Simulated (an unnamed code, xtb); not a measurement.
One start relaxed at several levels (xtb for GFN2-xTB, else the unnamed code in def2-TZVP; the unnamed code runs restricted): C6H4, drawn as C#CCC1=C=C1.

```xyz
10

C     -0.5193    -1.1769     0.7608
C      0.4420     1.8712    -1.4000
C      0.1644     0.7014    -1.8881
C      0.3007     0.6459    -0.5986
C      0.4780    -0.1080     0.6723
C     -1.3397    -2.0573     0.8349
H      0.6849     2.9188    -1.5131
H      1.4958    -0.5487     0.7012
H      0.3530     0.5836     1.5308
H     -2.0599    -2.8301     0.8998
```
Charge 0, spin multiplicity 1.

Bonds are judged by distance (1.2 times the sum of covalent radii, 1.32 for bridging hydrogen, 1.5 where pieces are held stiffly; atoms across a flat four-ring of two O, N, S or halogen bridges, and doubly bridged s-block atoms, are not joined).

```
level       first stationary point  lowering from it (kcal/mol)  final structure  point group   C–C bonds (Å)   C–H bonds (Å)  lowest mode (cm⁻¹)  rough cost (core-s, shared machine)
----------  ----------------------  ---------------------------  ---------------  -----------  --------------  --------------  ------------------  -----------------------------------
GFN2-xTB                   minimum                          0.0       same bonds           C1  1.196 to 1.467  1.049 to 1.098                  21                                    -
PBE-D3(BJ)                 minimum                          0.0       same bonds            ?               ?               ?                  44                                  200
```

Task: Estimate the withheld PBE-D3(BJ) entries.

Result: 
- PBE-D3(BJ), point group: Cs
- PBE-D3(BJ), C–C bonds (Å): 1.209 to 1.483
- PBE-D3(BJ), C–H bonds (Å): 1.071 to 1.105

GFN2-xTB: Another start of this set ends 45.3 kcal/mol lower at this level (C#CC=C=C=C; Cs).
PBE-D3(BJ): Another start of this set ends 43.0 kcal/mol lower at this level (C#CC=C=C=C; Cs).
